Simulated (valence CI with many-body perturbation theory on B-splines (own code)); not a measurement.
Which ion has this spectrum?

A relativistic CI+MBPT calculation for an atom or ion with 23 electrons gives these levels (cm⁻¹):

```tsv
J	Parity	E	g
5/2	even	0	1.23
5/2	even	986483	1.31
7/2	even	1091726	1.16
11/2	even	1098166	1.09
3/2	even	1114921	1.12
9/2	even	1158976	1.12
5/2	even	1200880	1.12
7/2	even	1240302	1.06
1/2	even	1250076	1.73
3/2	even	1425991	0.80
5/2	even	2066783	1.33
11/2	even	2149755	1.09
7/2	even	2152420	1.20
9/2	even	2171181	1.14
```

The energies are calculated, and their last digits are not significant.

Problem. Which is it?
A. Pb59+
B. Fr64+
C. At62+
D. Rn63+

Solution. C. At62+, ground level (3d3/2^4 3d5/2) J=5/2.

The calculation behind this took 91 s of wall time on one thread of Arm Neoverse V2. The host was shared with other jobs, which can slow a run.
